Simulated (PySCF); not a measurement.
Input for PySCF:
```python
from pyscf import gto, scf, dft, solvent

mol = gto.M(
    atom='''
B     0.351074    0.236705   -0.827994
C     1.841297    0.017045   -1.331892
H     2.103335   -1.038174   -1.310209
H     2.547536    0.520897   -0.676163
H     2.008736    0.380645   -2.343259
N     0.023107   -0.203657    0.484589
C    -0.676341   -0.387505    1.426677
O    -1.255138   -0.618570    2.400342
O    -0.637764    0.805760   -1.534497
H    -0.423249    1.103941   -2.417986
''',
    basis='6-31g',
    charge=0,
    spin=0,
    verbose=4,
)

mf = dft.RKS(mol)
mf.xc = 'pbe0'
mf = mf.PCM()
mf.with_solvent.method = 'IEF-PCM'
mf.with_solvent.eps = 4.7113
mf.kernel()
```

Question: What is the computed HOMO-LUMO gap (PBE0/6-31G, IEF-PCM(chloroform) (PySCF))?

Answer: 8.32 eV

Question: Give the nuclear repulsion energy at the level PBE0/6-31G, IEF-PCM(chloroform).

Answer: 197.0351 Eh

Question: Predict the HOMO energy from PBE0/6-31G, IEF-PCM(chloroform).

Answer: -8.36 eV

Question: What Mulliken (on the basis functions themselves) charges in atom order does PBE0/6-31G, IEF-PCM(chloroform) give?

Answer: B1 0.69, C2 -0.74, H3 0.20, H4 0.20, H5 0.17, N6 -0.42, C7 0.45, O8 -0.37, O9 -0.61, H10 0.43
